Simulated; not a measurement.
Gas-phase electronic energies from the program, PBE0-D4/def2-TZVP geometries. CCSD(T)/CBS is the MP2 limit (def2-TZVPP, def2-QZVPP) plus CCSD(T) − MP2 in def2-TZVPP, frozen cores. This one scheme is used for every species. Functionals use def2-TZVPP. One conformer a species, not always the lowest.

Consider the ligand exchange at a B–C bond: `NCB(O)Cl` + NH₃ → `NB(O)Cl` + CH₃NH₂.

`NCB(O)Cl`:

Z-matrix (Å, degrees):
```
C
B 1 1.572
N 1 1.451 2 114.9
H 1 1.108 2 104.6 3 -125.8
H 1 1.099 2 108.4 3 122.5
Cl 2 1.767 1 120.4 3 27.5
O 2 1.348 1 123.7 3 -156.1
H 3 1.012 1 110.7 2 -41.8
H 3 1.011 1 111.6 2 -162.0
H 7 0.961 2 113.2 1 4.8
```

NH₃:

Cartesian coordinates in Å:
```
N 0.083 -0.060 0.262
H 0.518 -0.670 -0.419
H -0.919 -0.159 0.154
H 0.318 0.890 0.003
```

`NB(O)Cl`:

```xyz
7

N    -0.375   -0.863    0.582
B     0.205    0.172   -0.148
O    -0.541    1.230   -0.568
Cl    1.950    0.101   -0.530
H     0.143   -1.657    0.908
H    -1.352   -0.859    0.817
H    -0.031    1.876   -1.060
```

CH₃NH₂:

```xyz
7

C     0.481   -0.259    0.157
N    -0.558    0.668   -0.260
H     0.152   -1.297    0.309
H     0.923    0.091    1.092
H     1.279   -0.268   -0.589
H    -1.303    0.700    0.423
H    -0.974    0.367   -1.132
```

```
         level  ΔE (kcal/mol)
       r2SCAN0          -27.7
MP2/def2-TZVPP          -26.5
```

Question: What does CCSD(T)/CBS give? (Estimate.)

Answer: Computed: -26.1 kcal/mol. The listed levels differ from it by -1.6, -0.4 kcal/mol.

Largest T1 diagnostic among the species: 0.011.

At CCSD(T), def2-SVP lies −2.7 kcal/mol from the extrapolated value and def2-TZVPP −0.1 kcal/mol. Leaving LDA and LC-ωPBE aside and taking each functional with its dispersion term where it has one, the values, not all of them listed here, spread over 3.0 kcal/mol, from BHLYP-D4 to revPBE-D4.

CCSD(T)/CBS has its own doubt, a few kJ/mol and more with outer-core shells, so smaller differences from it don't rank the levels.

Wall-clock times of runs on species here (4 to 10 atoms): revPBE-D4/def2-TZVPP single point (4 runs), 0.56 to 2 s each; PBE0-D4/def2-TZVPP single point (4 runs), 0.46 to 2.1 s each; LC-wPBE/def2-TZVPP single point (2 runs), 0.75 to 2.4 s each; PBE0-D4/def2-TZVP relaxation (4 runs), 2.4 to 29 s each; MP2/def2-QZVPP single point (3 runs), 4.9 to 15 s each; PBE0-D4/def2-TZVP vibrational analysis (4 runs), 7.5 s to 2.2 min each. They ran on 2 to 4 threads of AMD EPYC 7R13 or Arm Neoverse V2 (where recorded). Some hosts were shared with other jobs. The program was a development build.
